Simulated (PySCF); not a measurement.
SMILES C(C)=C=C(F)N(C)C, C6H10FN

Geometry:
```json
{"atom": "C1", "x (Å)": "3.023", "y (Å)": "-0.442", "z (Å)": "-0.633"}
{"atom": "C2", "x (Å)": "2.083", "y (Å)": "0.653", "z (Å)": "-0.225"}
{"atom": "C3", "x (Å)": "0.947", "y (Å)": "0.492", "z (Å)": "0.412"}
{"atom": "C4", "x (Å)": "-0.178", "y (Å)": "0.189", "z (Å)": "1.031"}
{"atom": "F5", "x (Å)": "-0.255", "y (Å)": "0.247", "z (Å)": "2.370"}
{"atom": "N6", "x (Å)": "-1.367", "y (Å)": "-0.219", "z (Å)": "0.460"}
{"atom": "C7", "x (Å)": "-1.331", "y (Å)": "-0.497", "z (Å)": "-0.951"}
{"atom": "C8", "x (Å)": "-2.578", "y (Å)": "0.410", "z (Å)": "0.939"}
{"atom": "H9", "x (Å)": "3.162", "y (Å)": "-0.446", "z (Å)": "-1.728"}
{"atom": "H10", "x (Å)": "2.654", "y (Å)": "-1.428", "z (Å)": "-0.321"}
{"atom": "H11", "x (Å)": "4.020", "y (Å)": "-0.283", "z (Å)": "-0.190"}
{"atom": "H12", "x (Å)": "2.398", "y (Å)": "1.674", "z (Å)": "-0.493"}
{"atom": "H13", "x (Å)": "-2.258", "y (Å)": "-1.013", "z (Å)": "-1.242"}
{"atom": "H14", "x (Å)": "-0.478", "y (Å)": "-1.151", "z (Å)": "-1.180"}
{"atom": "H15", "x (Å)": "-1.233", "y (Å)": "0.419", "z (Å)": "-1.570"}
{"atom": "H16", "x (Å)": "-2.527", "y (Å)": "0.533", "z (Å)": "2.027"}
{"atom": "H17", "x (Å)": "-2.750", "y (Å)": "1.405", "z (Å)": "0.480"}
{"atom": "H18", "x (Å)": "-3.441", "y (Å)": "-0.231", "z (Å)": "0.707"}
```

Level of theory: PySCF, quadratic response CAM-B3LYP/aug-cc-pVDZ first hyperpolarisability, Taylor convention, gas phase. Geometry: PBE0-D3(BJ)/def2-SVP.

Question: Give β for the processes computed.

Answer: In au, Taylor convention; the vector part is βᵢ = ⅓ Σⱼ (βᵢⱼⱼ + βⱼᵢⱼ + βⱼⱼᵢ); β∥ is 3/5 of the vector part along the dipole, the dipole points from − to +:
```csv
process,λ (nm),β vector norm,β∥,β HRS,depolarisation ratio
"static β(0;0,0)",∞,380.5,-61.9,153.2,5.52
"second harmonic β(−2ω;ω,ω)",1907,408.1,-64.5,164.6,5.49
"Pockels β(−ω;ω,0)",1907,389.4,-62.7,–,–
"second harmonic β(−2ω;ω,ω)",1064,482.5,-71.5,195.6,5.42
"Pockels β(−ω;ω,0)",1064,410.1,-64.7,–,–
```

Question: Which lowest excitations, dipole and polarisabilities go with it?

Answer: S1 4.32 eV (f = 0.004); S2 5.08 eV (f = 0.052); S3 5.71 eV (f = 0.030); dipole 2.12 D; isotropic α 92.3 au static, 92.7 au at 1907 nm, 93.4 au at 1064 nm, 93.7 au at 953.5 nm, 97.2 au at 532 nm.

Run time: the PySCF run behind this (18 atoms in its input) took 61 s of wall time on one thread of Intel Xeon Platinum 8488C, with a peak memory of 1.2 GiB. The host was shared with other jobs, which can slow a run.
